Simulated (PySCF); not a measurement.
Cyclo-(Me2SnCH2)2, C₆H₁₆Sn₂.
Bonds: Sn1–C2, Sn1–C3, Sn1–C4, Sn1–C8, C4–Sn5, Sn5–C6, Sn5–C7, Sn5–C8. Hydrogens: H9, H10, H11 on C2; H12, H13, H14 on C3; H15, H16 on C4; H17, H18, H19 on C6; H20, H21, H22 on C7; H23, H24 on C8.

Computed by this run: PBE0-D3(BJ)/def2-SVP geometry optimisation, gas phase, def2 core potentials past Kr in PySCF; density fitting, grid level 1; the optimiser is geomeTRIC in internal coordinates, started from a GFN2-xTB structure with every atom displaced at random (about 0.03 Å).

Step 0: E = -18132.8638 eV
```
atom  x, y, z in Å  |  force x, y, z in eV/Å
Sn1     1.3413    0.2930   -0.8538   -1.443   2.087   0.010
C2      1.6931    2.3960   -1.5508    0.870  -0.696   2.708
C3      2.7072   -1.1234   -1.5154    1.510   1.285   1.636
C4      0.8934    0.2701    1.2732   -1.986   1.157  -0.462
Sn5    -1.2882   -0.3903    0.8385    0.896   0.673  -0.029
C6     -2.7849    1.1322    1.4665    0.768  -0.467  -0.044
C7     -1.6760   -2.4142    1.5579   -1.590  -0.476  -0.973
C8     -0.7461   -0.2495   -1.2946   -0.470   0.157  -0.112
H9      2.6488    2.7616   -1.0778   -0.565  -0.316  -0.582
H10     0.9166    3.0695   -1.1817   -0.392  -0.064   0.047
H11     1.7400    2.4331   -2.5981    0.194   0.126  -1.934
H12     2.7673   -1.2281   -2.5454   -0.095  -0.234  -2.497
H13     2.4616   -2.0411   -1.0582   -0.267  -1.569   0.676
H14     3.7085   -0.7936   -1.1680   -0.236  -0.269  -0.010
H15     1.3657   -0.4971    1.8363    0.814  -0.843   0.885
H16     0.8724    1.2548    1.8247    0.300  -0.803  -0.495
H17    -2.4716    2.1329    1.1187   -0.025  -0.232   0.073
H18    -3.7649    0.8860    1.0665   -0.366  -0.078  -0.317
H19    -2.8691    1.1155    2.5587    0.103   0.116   0.158
H20    -1.7795   -2.4244    2.6536    0.400  -0.129  -0.022
H21    -2.7241   -2.7241    1.1689    1.527   0.376   0.392
H22    -0.9267   -3.1481    1.1533   -0.473   0.576   0.518
H23    -0.8498   -1.1816   -1.8612    0.047  -0.373   0.046
H24    -1.3927    0.4702   -1.8516    0.479  -0.005   0.328
```

Step 1: E = -18133.4287 eV
```
atom  x, y, z in Å  |  force x, y, z in eV/Å
Sn1     1.2837    0.3400   -0.8342   -0.036  -0.220  -0.156
C2      1.6500    2.3323   -1.4934    0.240   0.212   0.112
C3      2.7451   -1.1171   -1.5193    0.042   0.255   0.275
C4      0.7948    0.2768    1.2779   -0.481  -0.415   0.113
Sn5    -1.2759   -0.3485    0.8291    0.631  -0.035  -0.103
C6     -2.7211    1.0930    1.4462   -0.225  -0.094   0.148
C7     -1.6744   -2.3386    1.5342   -0.528   0.074  -0.058
C8     -0.7644   -0.2191   -1.2826   -0.386  -0.388  -0.306
H9      2.5882    2.6905   -1.0451    0.057   0.069  -0.141
H10     0.8402    2.9811   -1.1290   -0.048  -0.021  -0.116
H11     1.7132    2.3757   -2.5897    0.001   0.099   0.026
H12     2.7805   -1.2004   -2.6143   -0.147   0.003  -0.005
H13     2.5112   -2.0940   -1.0725   -0.016  -0.026  -0.081
H14     3.7428   -0.8101   -1.1706    0.001  -0.026   0.014
H15     1.3012   -0.5032    1.8674    0.153   0.167   0.047
H16     0.8016    1.2356    1.8109    0.259   0.097   0.045
H17    -2.4042    2.0847    1.0993   -0.058   0.066   0.017
H18    -3.7064    0.8442    1.0245    0.011   0.100  -0.005
H19    -2.7975    1.0867    2.5436   -0.015   0.103  -0.020
H20    -1.7355   -2.3627    2.6311    0.212  -0.050   0.021
H21    -2.6600   -2.6497    1.1562    0.001  -0.060  -0.055
H22    -0.9262   -3.0423    1.1540    0.147  -0.052   0.096
H23    -0.8654   -1.1702   -1.8349    0.035   0.004   0.109
H24    -1.3791    0.5147   -1.8288    0.151   0.138   0.022
```

Step 2: E = -18133.4887 eV
```
atom  x, y, z in Å  |  force x, y, z in eV/Å
Sn1     1.2790    0.3337   -0.8352   -0.038   0.215  -0.180
C2      1.6842    2.3542   -1.5086    0.019  -0.144   0.005
C3      2.7458   -1.1031   -1.5076    0.005  -0.016   0.044
C4      0.7835    0.2551    1.2855   -0.188  -0.294   0.079
Sn5    -1.2732   -0.3587    0.8294    0.105   0.100   0.039
C6     -2.7436    1.0972    1.4615   -0.008  -0.198   0.006
C7     -1.6928   -2.3532    1.5352   -0.196   0.137  -0.002
C8     -0.7761   -0.2436   -1.2934   -0.151  -0.217  -0.089
H9      2.6249    2.7208   -1.0773    0.076   0.017  -0.002
H10     0.8696    3.0072   -1.1621   -0.014  -0.007  -0.058
H11     1.7505    2.4018   -2.6082   -0.034  -0.008   0.119
H12     2.7579   -1.1739   -2.6093   -0.049   0.003   0.169
H13     2.5134   -2.0913   -1.0762    0.009   0.091  -0.104
H14     3.7453   -0.8021   -1.1612    0.015  -0.005  -0.019
H15     1.3141   -0.5129    1.8747    0.059   0.146  -0.056
H16     0.8280    1.2170    1.8126    0.132   0.087   0.029
H17    -2.4350    2.0930    1.1173   -0.003   0.046  -0.012
H18    -3.7314    0.8589    1.0387    0.034   0.026  -0.004
H19    -2.8235    1.1044    2.5584    0.013   0.019  -0.008
H20    -1.7256   -2.3784    2.6335    0.090  -0.006   0.015
H21    -2.6719   -2.6757    1.1607   -0.102  -0.062  -0.056
H22    -0.9334   -3.0524    1.1671    0.114  -0.047   0.015
H23    -0.8765   -1.2007   -1.8331    0.040   0.021   0.068
H24    -1.3708    0.5023   -1.8426    0.072   0.094   0.002
```

Step 3: E = -18133.5071 eV
```
atom  x, y, z in Å  |  force x, y, z in eV/Å
Sn1     1.2696    0.3394   -0.8365   -0.109   0.069  -0.033
C2      1.7012    2.3415   -1.5087    0.007   0.012  -0.044
C3      2.7438   -1.0779   -1.4980    0.021  -0.097  -0.015
C4      0.7768    0.2492    1.2888   -0.022  -0.052   0.052
Sn5    -1.2749   -0.3581    0.8312    0.031   0.015   0.024
C6     -2.7475    1.0835    1.4665   -0.007  -0.004  -0.014
C7     -1.7151   -2.3502    1.5328   -0.025   0.011  -0.032
C8     -0.7878   -0.2543   -1.2977    0.007  -0.032   0.049
H9      2.6491    2.7068   -1.0877   -0.007  -0.011   0.022
H10     0.8869    3.0034   -1.1797    0.023   0.032  -0.011
H11     1.7663    2.3810   -2.6071   -0.017  -0.022   0.043
H12     2.7372   -1.1401   -2.5979    0.026  -0.001   0.076
H13     2.5147   -2.0718   -1.0832    0.009   0.041  -0.041
H14     3.7459   -0.7795   -1.1579    0.006   0.005  -0.028
H15     1.3356   -0.5030    1.8688    0.018   0.023  -0.047
H16     0.8579    1.2164    1.8091   -0.001   0.002  -0.021
H17    -2.4465    2.0840    1.1238   -0.005   0.002   0.001
H18    -3.7342    0.8479    1.0420    0.004  -0.009   0.000
H19    -2.8267    1.0961    2.5631    0.005  -0.010   0.002
H20    -1.7235   -2.3734    2.6320   -0.013   0.006   0.004
H21    -2.6950   -2.6840    1.1604    0.020  -0.003   0.015
H22    -0.9428   -3.0455    1.1727   -0.011   0.004  -0.005
H23    -0.8841   -1.2154   -1.8264    0.020   0.002   0.005
H24    -1.3647    0.5033   -1.8504    0.018   0.018  -0.002
```

**Question.** Estimate the geometry and energy of step 4. (The exact step hangs on the optimiser's Hessian estimate; all steps are aligned on step 3, rigid shifts and turns removed.)

**Answer.** E = -18133.5095 eV, largest force 0.060 eV/Å
```
atom  x, y, z in Å  |  force x, y, z in eV/Å
Sn1     1.2647    0.3419   -0.8371   -0.019   0.039  -0.042
C2      1.7049    2.3430   -1.5118   -0.005  -0.002  -0.008
C3      2.7469   -1.0756   -1.4975   -0.006  -0.016   0.018
C4      0.7751    0.2481    1.2886    0.015  -0.002   0.036
Sn5    -1.2756   -0.3575    0.8341    0.014   0.005   0.026
C6     -2.7516    1.0783    1.4703   -0.001   0.023  -0.013
C7     -1.7230   -2.3475    1.5323    0.015  -0.006  -0.006
C8     -0.7894   -0.2561   -1.2936    0.000  -0.003   0.026
H9      2.6554    2.7018   -1.0911   -0.004  -0.013   0.012
H10     0.8975    3.0162   -1.1888    0.013   0.015   0.003
H11     1.7697    2.3756   -2.6090    0.000  -0.015  -0.003
H12     2.7414   -1.1379   -2.5953    0.016   0.005  -0.003
H13     2.5213   -2.0704   -1.0873   -0.005   0.000   0.000
H14     3.7495   -0.7751   -1.1609    0.002   0.010  -0.008
H15     1.3442   -0.5002    1.8615    0.012  -0.011  -0.019
H16     0.8623    1.2162    1.8064   -0.018  -0.002  -0.012
H17    -2.4562    2.0812    1.1290   -0.005  -0.004   0.003
H18    -3.7372    0.8388    1.0458   -0.001  -0.012   0.001
H19    -2.8297    1.0889    2.5670    0.001  -0.010   0.001
H20    -1.7298   -2.3705    2.6317   -0.019   0.003  -0.001
H21    -2.7026   -2.6813    1.1610   -0.001   0.001   0.006
H22    -0.9512   -3.0438    1.1728   -0.014   0.002  -0.005
H23    -0.8823   -1.2182   -1.8203    0.007  -0.001  -0.009
H24    -1.3620    0.5036   -1.8479    0.003  -0.005  -0.006
```

The energy changes by -0.0024 eV. The first-order estimate −F·Δx gives -0.0037 eV and the mean of the old and new forces, exact on a quadratic surface, -0.0024 eV. The step makes an angle of 68° with the force vector and moves no atom by more than 0.019 Å.

What follows is the cost of the whole optimisation. Time: 4.3 min wall; peak memory 1.1 GiB. Hardware: one thread of an Arm Neoverse V2, on a shared host.
